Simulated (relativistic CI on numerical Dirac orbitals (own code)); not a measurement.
# Mc LXIX: computed level list

Computed by Dirac-Coulomb-Breit CI, orbitals from a KLI potential per configuration, model QED, unscaled Slater integrals (own radial code, finite nucleus).

Configuration list (outside the closed core [Ar] 3d10): 4s2 4p6 4d10 4f, 4s2 4p6 4d9 4f2, 4s2 4p5 4d10 4f2, 4s2 4p6 4d10 5s, 4s2 4p4 4d10 4f3, 4s2 4p6 4d10 5p, 4s2 4p6 4d9 4f 5s, 4s 4p6 4d10 4f2, 4s2 4p6 4d8 4f2 5s, 4s2 4p6 4d10 5d, 4s2 4p6 4d9 5s2, 4s2 4p6 4d9 4f 5p, 4s2 4p6 4d10 5f, 4s2 4p6 4d9 5s 5p, 4s2 4p6 4d8 4f 5s2, 4s2 4p6 4d10 5g. Levels of other configurations are missing.

The lowest level is 4s2 4p6 4d10 4f 2F°_5/2, with 100 % of that term; Hund's rules for 4s2 4p6 4d10 4f give 2F° with J = 5/2, in agreement.

| No. | Configuration | Term | J | E (10³ cm⁻¹) | % | jj configuration (%) |
| --- | --- | --- | --- | --- | --- | --- |
| 1 | 4s2 4p6 4d10 4f | 2F° | 5/2 | 0.0 | 100 | 4f5/2 (100) |
| 2 | 4s2 4p6 4d10 4f | 2F° | 7/2 | 434.3 | 100 | 4f7/2 (100) |
| 3 | 4d9 4f2(3H) | 4G | 5/2 | 3226.7 | 32 | 4d5/2^5 4f5/2^2 (99) |
| 4 | 4d9 4f2(3H) | 4F | 3/2 | 3234.2 | 82 | 4d5/2^5 4f5/2^2 (96) |
| 5 | 4d9 4f2(3H) | 4G | 7/2 | 3267.1 | 33 | 4d5/2^5 4f5/2^2 (98) |
| 6 | 4d9 4f2(3H) | 2K | 13/2 | 3280.1 | 44 | 4d5/2^5 4f5/2^2 (100) |
| 7 | 4d9 4f2(3H) | 4H | 9/2 | 3305.3 | 30 | 4d5/2^5 4f5/2^2 (99) |
| 8 | 4d9 4f2(3H) | 4I | 11/2 | 3323.5 | 30 | 4d5/2^5 4f5/2^2 (100) |
| 9 | 4d9 4f2(1D) | 2D | 5/2 | 3325.6 | 26 | 4d5/2^5 4f5/2^2 (98) |
| 10 | 4d9 4f2(3F) | 4G | 7/2 | 3366.2 | 28 | 4d5/2^5 4f5/2^2 (99) |
| 11 | 4d9 4f2(3F) | 4D | 3/2 | 3368.5 | 31 | 4d5/2^5 4f5/2^2 (97) |
| 12 | 4d9 4f2(3F) | 4P | 1/2 | 3397.4 | 51 | 4d5/2^5 4f5/2^2 (97) |
| 13 | 4d9 4f2(3F) | 2H | 9/2 | 3401.2 | 30 | 4d5/2^5 4f5/2^2 (99) |
| 14 | 4d9 4f2(1S) | 2D | 5/2 | 3533.9 | 34 | 4d5/2^5 4f5/2^2 (97) |
| 15 | 4d9 4f2(3H) | 4F | 7/2 | 3644.7 | 40 | 4d5/2^5 4f5/2 4f7/2 (99) |
| 16 | 4d9 4f2(3H) | 4K | 15/2 | 3676.9 | 69 | 4d5/2^5 4f5/2 4f7/2 (100) |
| 17 | 4d9 4f2(3F) | 4G | 9/2 | 3683.9 | 40 | 4d5/2^5 4f5/2 4f7/2 (97) |
| 18 | 4d9 4f2(3H) | 4F | 5/2 | 3689.7 | 48 | 4d5/2^5 4f5/2 4f7/2 (98) |
| 19 | 4d9 4f2(3F) | 4H | 11/2 | 3705.4 | 51 | 4d5/2^5 4f5/2 4f7/2 (99) |
| 20 | 4d9 4f2(1I) | 2G | 7/2 | 3714.5 | 39 | 4d5/2^5 4f5/2 4f7/2 (99) |
| 21 | 4d9 4f2(3F) | 4H | 13/2 | 3718.7 | 35 | 4d5/2^5 4f5/2 4f7/2 (99) |
| 22 | 4d9 4f2(3H) | 2H | 9/2 | 3739.9 | 46 | 4d5/2^5 4f5/2 4f7/2 (99) |
| 23 | 4d9 4f2(1I) | 2L | 17/2 | 3743.4 | 77 | 4d5/2^5 4f5/2 4f7/2 (99) |
| 24 | 4d9 4f2(3F) | 4D | 5/2 | 3747.3 | 32 | 4d5/2^5 4f5/2 4f7/2 (98) |
| 25 | 4d9 4f2(3H) | 4I | 13/2 | 3748.5 | 41 | 4d5/2^5 4f5/2 4f7/2 (100) |
| 26 | 4d9 4f2(1G) | 2H | 11/2 | 3756.0 | 36 | 4d5/2^5 4f5/2 4f7/2 (100) |
| 27 | 4d9 4f2(1G) | 2D | 3/2 | 3758.0 | 54 | 4d5/2^5 4f5/2 4f7/2 (98) |
| 28 | 4d9 4f2(3H) | 4G | 9/2 | 3758.9 | 53 | 4d5/2^5 4f5/2 4f7/2 (99) |
| 29 | 4d9 4f2(3F) | 4F | 7/2 | 3759.9 | 25 | 4d5/2^5 4f5/2 4f7/2 (98) |
| 30 | 4d9 4f2(3F) | 4D | 1/2 | 3775.3 | 45 | 4d5/2^5 4f5/2 4f7/2 (99) |
| 31 | 4d9 4f2(3F) | 4P | 3/2 | 3807.8 | 45 | 4d5/2^5 4f5/2 4f7/2 (99) |
| 32 | 4d9 4f2(3F) | 4H | 11/2 | 3809.3 | 58 | 4d5/2^5 4f5/2 4f7/2 (100) |
| 33 | 4d9 4f2(3P) | 4D | 7/2 | 3830.4 | 34 | 4d5/2^5 4f5/2 4f7/2 (100) |
| 34 | 4d9 4f2(1I) | 2H | 9/2 | 3834.6 | 46 | 4d5/2^5 4f5/2 4f7/2 (99) |
| 35 | 4d9 4f2(3P) | 2D | 5/2 | 3864.5 | 35 | 4d5/2^5 4f5/2 4f7/2 (97) |
| 36 | 4d9 4f2(1I) | 2K | 15/2 | 3871.4 | 65 | 4d5/2^5 4f5/2 4f7/2 (97) |
| 37 | 4d9 4f2(3P) | 4F | 9/2 | 3875.5 | 41 | 4d5/2^5 4f5/2 4f7/2 (99) |
| 38 | 4d9 4f2(1I) | 2I | 13/2 | 3888.9 | 58 | 4d5/2^5 4f5/2 4f7/2 (97) |
| 39 | 4d9 4f2(1I) | 2H | 11/2 | 3895.7 | 51 | 4d5/2^5 4f5/2 4f7/2 (98) |
| 40 | 4d9 4f2(3P) | 4F | 7/2 | 3906.3 | 55 | 4d5/2^5 4f5/2 4f7/2 (99) |
| 41 | 4d9 4f2(3P) | 2P | 1/2 | 3907.9 | 45 | 4d5/2^5 4f5/2 4f7/2 (96) |
| 42 | 4d9 4f2(3P) | 2P | 3/2 | 3918.8 | 34 | 4d5/2^5 4f5/2 4f7/2 (99) |
| 43 | 4d9 4f2(3P) | 4P | 5/2 | 3929.2 | 43 | 4d5/2^5 4f5/2 4f7/2 (99) |
| 44 | 4d9 4f2(3H) | 4G | 5/2 | 3974.6 | 36 | 4d5/2^5 4f5/2 4f7/2 (86) |
| 45 | 4d9 4f2(3P) | 2D | 3/2 | 4054.3 | 41 | 4d5/2^5 4f5/2 4f7/2 (83) |

Energies count from the lowest computed level; ° marks odd parity. Percentages are summed over parent terms; the parents shown are those of the largest component, closed shells are left out there. Filled j subshells are mostly left out of the jj labels.

The mean weight of the leading LS term, summed over parents, in these 45 levels is 46 %, and that of the leading jj configuration (from the same eigenvectors) 98 %, so jj coupling describes them better and the LS labels are nominal.

At this charge energies of transitions that change n are usually good to better than 1 %, and those within a shell (Δn = 0) to a few per cent.

LS names give the leading component of a level, which can be under half, so a name can repeat, a term be missing and a line seem to break the LS rules.

Time and hardware: the calculation behind this took 2.6 s of wall time on one thread (processor not recorded).
